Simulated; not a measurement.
Fe(CO)5 (FeC₅O₅) was relaxed with r2SCAN-D4 (def2-SVP, def2-SVPD) in these states: charge +1 doublet, charge -1 doublet, neutral singlet, neutral triplet. The geometries follow in no particular order.

A:

```xyz
11

Fe   -0.0550   -0.1939   -0.0993
C    -1.2865   -0.2155   -1.3813
O    -2.1014   -0.1352   -2.2069
C     0.8351    0.8955    1.0704
O     1.5797    1.2839    1.9339
C    -0.1791    1.6228    0.1661
O    -0.5136    2.7784    0.0695
C     1.3025   -0.9785   -0.9142
O     2.2238   -1.4683   -1.4320
C    -0.6972   -1.4073    1.0137
O    -1.1083   -2.1820    1.7802
```

B:

```
atom    x (Å)    y (Å)    z (Å)
 Fe1   0.0563  -0.2335  -0.0056
  C2  -1.1792  -0.7763   1.2646
  O3  -1.9387  -1.0948   2.0431
  C4   1.3901  -0.0952  -1.2848
  O5   2.2038   0.0032  -2.0674
  C6  -0.3813   1.5751   0.0366
  O7  -0.6479   2.6773   0.0623
  C8  -1.1363  -0.7222  -1.3381
  O9  -1.8683  -1.0121  -2.1532
 C10   1.3546  -0.1813   1.3166
 O11   2.1468  -0.1401   2.1259
```

C:

```xyz
11

Fe    0.000    0.000    0.000
C    -0.499    1.719   -0.158
O    -0.817    2.816   -0.259
C     0.500   -1.718    0.159
O     0.819   -2.815    0.260
C     0.812    0.089   -1.594
O     1.333    0.146   -2.618
C    -1.720   -0.491    0.102
O    -2.824   -0.806    0.167
C     0.907    0.401    1.492
O     1.490    0.659    2.449
```

D:

```xyz
11

Fe   -0.269    0.117   -0.151
C     0.069    1.732    0.704
O     0.243    2.640    1.385
C    -0.827   -1.101   -1.471
O    -1.187   -1.953   -2.149
C    -1.724   -0.226    0.908
O    -2.626   -0.440    1.586
C     0.885   -0.938    0.752
O     1.614   -1.610    1.334
C     1.349    0.787   -1.504
O     2.474    0.991   -1.395
```

**Question.** Judge from the bond lengths which geometry belongs to which state (an estimate).

**Answer.** A is the charge -1 doublet (Fe1–C10 1.767 Å, Fe1–C8 1.767 Å, Fe1–C4 1.830 Å); B is the charge +1 doublet (Fe1–C10 1.854 Å, Fe1–C8 1.854 Å, Fe1–C4 1.853 Å); C is the neutral singlet (Fe1–C10 1.791 Å, Fe1–C8 1.791 Å, Fe1–C4 1.797 Å); D is the neutral triplet (Fe1–C10 2.213 Å, Fe1–C8 1.806 Å, Fe1–C4 1.881 Å).

Wall times with 11 atoms in the input: r2SCAN-D4/def2-SVP relaxation (3 runs), 7.5 s to 1.7 min each; r2SCAN-D4/def2-SVPD relaxation, 98 s. They ran on 4 threads of Intel Xeon 6975P-C. Launch command: `dft run in.yaml --threads 4 --pin off --events-out ev --progress --plain --max-ram 8704MiB`. This isn't a like-for-like benchmark. The hosts were shared, and the program was a development build.
